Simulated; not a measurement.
C2H21N5NiOS⁺, that is [Ni(dmso-O)(NH3)5]2+ with one electron more. Charge 1, multiplicity 2. Geometry r2SCAN-D4/def2-SVP.

```xyz
31

Ni    0.1011   -0.8414   -1.0516
O    -0.1741    0.5613    0.3019
S    -0.6513    2.4491    1.5566
C     1.0185    2.4895    2.2285
C    -1.4784    1.5041    2.8463
H     1.0553    3.0600    3.1695
H     1.3720    1.4588    2.3816
H     1.6561    2.9859    1.4836
H    -0.9862    0.5265    2.9597
H    -2.5180    1.3527    2.5236
H    -1.4768    2.0526    3.8010
N     0.3951   -2.3375   -2.4998
H    -0.4457   -2.5230   -3.0513
H     0.6698   -3.2388   -2.1026
H     1.1238   -2.0995   -3.1766
N    -2.0207   -0.8927   -0.9234
H    -2.5382   -1.6488   -0.4723
H    -2.6254   -0.5283   -1.6614
H    -1.8486   -0.1347   -0.2271
N     2.1132   -0.2787   -0.7127
H     1.6725    0.3990   -0.0532
H     2.6596    0.2398   -1.4021
H     2.7737   -0.8626   -0.1972
N     0.1759   -1.9950    0.7174
H     1.0402   -2.3991    1.0811
H    -0.5796   -2.6272    0.9862
H     0.0175   -1.0645    1.1679
N    -0.0852    0.8279   -2.3646
H     0.7038    1.2280   -2.8755
H    -0.2116    1.3613   -1.4821
H    -0.9084    0.9752   -2.9512
```

Single mean-field runs in def2-TZVP are fitted with def2-universal-jkfit. At PBE-D4/def2-TZVP, PBE0-D4/def2-TZVP the relaxed charge 1 doublet is spin-contaminated (final ⟨S²⟩ up to 1.52, 0.75 for a pure state). In the doublet geometry the species has come apart into loosely held pieces.

Problem. Estimate the α-spin orbital energies around the gap (eV) with PBE-D4/def2-TZVP, PBE0-D4/def2-TZVP.

Solution. 
```
orbital  PBE-D4/def2-TZVP  PBE0-D4/def2-TZVP
 HOMO−5             -8.99             -11.94
 HOMO−4             -8.89             -11.43
 HOMO−3             -8.04             -10.09
 HOMO−2             -7.84              -9.42
 HOMO−1             -7.66              -9.36
   HOMO             -7.48              -9.26
   LUMO             -5.76              -4.59
 LUMO+1             -4.06              -3.26
 LUMO+2             -3.03              -2.15
 LUMO+3             -2.96              -2.12
 LUMO+4             -2.84              -1.99
 LUMO+5             -2.72              -1.68
 β HOMO             -7.20              -8.44
 β LUMO             -5.74              -3.41
```

Wall time of the runs with 31 atoms in the input: PBE0-D4/def2-TZVP single point, 4.2 s; PBE-D4/def2-TZVP single point, 4.4 s. They ran on one NVIDIA H100 GPU, with 2 threads of AMD EPYC 7R13. Launch command: `dft run in.yaml --threads 2 --pin off --events-out ev --progress --plain --max-ram 22528MiB --backend cuda --devices 0, --max-vram 18GiB`. This isn't a like-for-like benchmark. The hosts and some GPUs were shared, so the times are rough. The program was a development build.
